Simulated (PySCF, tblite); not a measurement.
Isomers of [C7H14P]+ (charge +1), one GFN2-xTB conformer each. Single-point energies are computed at PBE0/pcSseg-1 (PySCF, gas phase, no added dispersion term), electronic only.

```csv
SMILES,GFN2-xTB relative energy (kcal/mol)
C=CC[P@H+](C)C(=C)C,1.1
CC[C@@H](C)[P+]1(C)C=C1,24.1
CC#C[PH2+]C(C)(C)C,0.0
```

Conformers: `[CH2:1]=[CH:2][CH2:3][P@H+:4]([CH3:5])[C:6](=[CH2:7])[CH3:8]` (charge +1) with C1–C2–C3–P4 114°, C2–C3–P4–C5 -62°, C3–P4–C6–C7 -128°; `[CH3:1][CH2:2][C@@H:3]([CH3:4])[P+:5]1([CH3:6])[CH:7]=[CH:8]1` (charge +1) with C1–C2–C3–C4 -178°, C2–C3–P5–C6 107°.

What does PBE0/pcSseg-1 give for the same structures?

```json
{"SMILES": "C=CC[P@H+](C)C(=C)C", "PBE0/pcSseg-1 E (Eh)": "-615.73031", "PBE0/pcSseg-1 (kcal/mol)": "0.0", "GFN2-xTB (kcal/mol)": "1.1", "point group": "C1"}
{"SMILES": "CC#C[PH2+]C(C)(C)C", "PBE0/pcSseg-1 E (Eh)": "-615.70361", "PBE0/pcSseg-1 (kcal/mol)": "16.8", "GFN2-xTB (kcal/mol)": "0.0", "point group": "near Cs"}
{"SMILES": "CC[C@@H](C)[P+]1(C)C=C1", "PBE0/pcSseg-1 E (Eh)": "-615.70264", "PBE0/pcSseg-1 (kcal/mol)": "17.4", "GFN2-xTB (kcal/mol)": "24.1", "point group": "C1"}
```

GFN2-xTB puts CC#C[PH2+]C(C)(C)C lowest instead; measured from each level's own lowest isomer, the values differ by up to 16.8 kcal/mol (CC#C[PH2+]C(C)(C)C: 0.0 against 16.8). As drawn, the highest has a three-membered ring, which the lowest lacks. Neighbours under 5.0 kcal/mol apart (CC#C[PH2+]C(C)(C)C and CC[C@@H](C)[P+]1(C)C=C1) can change places with a better method, another conformer or zero-point energy.

Which frontier levels and rotational constants go with these structures?

| SMILES | HOMO (eV, PBE0/pcSseg-1) | LUMO (eV) | A, B, C (MHz) |
| --- | --- | --- | --- |
| C=CC[P@H+](C)C(=C)C | -11.73 | -5.03 | 3180, 900.4, 866.5 |
| CC#C[PH2+]C(C)(C)C | -12.56 | -5.12 | 3241, 828.6, 782.6 |
| CC[C@@H](C)[P+]1(C)C=C1 | -13.20 | -5.54 | 2036, 1428, 1187 |

What happens when harmonic zero-point energies from GFN2-xTB frequencies are added?

```tsv
SMILES	ZPE (kcal/mol)	electronic (kcal/mol)	with ZPE (kcal/mol)
C=CC[P@H+](C)C(=C)C	115.3	0.0	0.0
CC#C[PH2+]C(C)(C)C	115.6	16.8	17.1
CC[C@@H](C)[P+]1(C)C=C1	117.2	17.4	19.3
```

The zero-point energies span 1.9 kcal/mol. The order is unchanged.

Wall times with 22 atoms in the input: PBE0/pcSseg-1 NMR shielding in PySCF (3 runs), 39 to 50 s each. They ran on one thread of Arm Neoverse V1 or Intel Xeon Platinum 8488C. Each time covers all that its run computed. The hosts were shared with other jobs.
